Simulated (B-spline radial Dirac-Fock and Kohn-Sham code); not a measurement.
Form factor and incoherent scattering function of At⁴²⁺

System: At⁴²⁺, 1s2 2s2 2p6 3s2 3p6 3d10 4s2 4p6 4d7.

Input of the calculation (task.json; shells as n, l, electrons):

```json
{"items": [{
  "Z": 85,
  "q": 42,
  "cfg": [[1, 0, 2], [2, 0, 2], [2, 1, 6], [3, 0, 2], [3, 1, 6], [3, 2, 10], [4, 0, 2], [4, 1, 6], [4, 2, 7]],
  "A": 210,
  "rrms": 5.5391,
  "do": ["scatter"],
  "s": [0.0, 0.05, 0.06, 0.08, 0.1, 0.13, 0.16, 0.21, 0.26, 0.34, 0.43, 0.55, 0.7, 0.89, 1.13, 1.45, 1.85, 2.36, 3.01, 3.84, 4.9, 6.25, 7.97],
  "pz": [0, 0.1, 0.14, 0.21, 0.3, 0.43, 0.62, 0.89, 1.3, 1.8, 2.7, 3.8, 5.5, 7.9, 11.0, 16.0, 24.0, 34.0, 49.0, 70.0, 100.0],
  "hv_scatter": [1000, 5000, 8047.8, 10000, 17479.3, 20000, 50000, 200000]
}]}
```

Launch: `python xray_run.py task.json out`

Calculated with an atomic code on a B-spline grid, using configuration-average Dirac-Fock orbitals. f₀ is the Fourier transform of the spherical electron density, S the Waller-Hartree incoherent function, and s = sin θ/λ.

```
s (Å⁻¹)      f₀       S
      0  43.000   0.000
   0.05  42.951   0.041
   0.06  42.930   0.059
   0.08  42.876   0.105
    0.1  42.806   0.164
   0.13  42.673   0.275
   0.16  42.506   0.415
   0.21  42.155   0.707
   0.26  41.716   1.070
   0.34  40.843   1.780
   0.43  39.635   2.740
   0.55  37.721   4.214
    0.7  34.989   6.228
   0.89  31.296   8.829
   1.13  26.791  11.940
   1.45  21.813  15.641
   1.85  17.573  19.587
   2.36  14.274  23.542
   3.01  11.201  27.167
   3.84   8.016  30.533
    4.9   5.682  33.658
   6.25   4.474  36.394
   7.97   3.474  38.620
```

f₀ starts at the number of electrons, 43, and has fallen to half at s ≈ 1.48 Å⁻¹. The sum of ⟨r²⟩ over the electrons is 2.642 bohr².
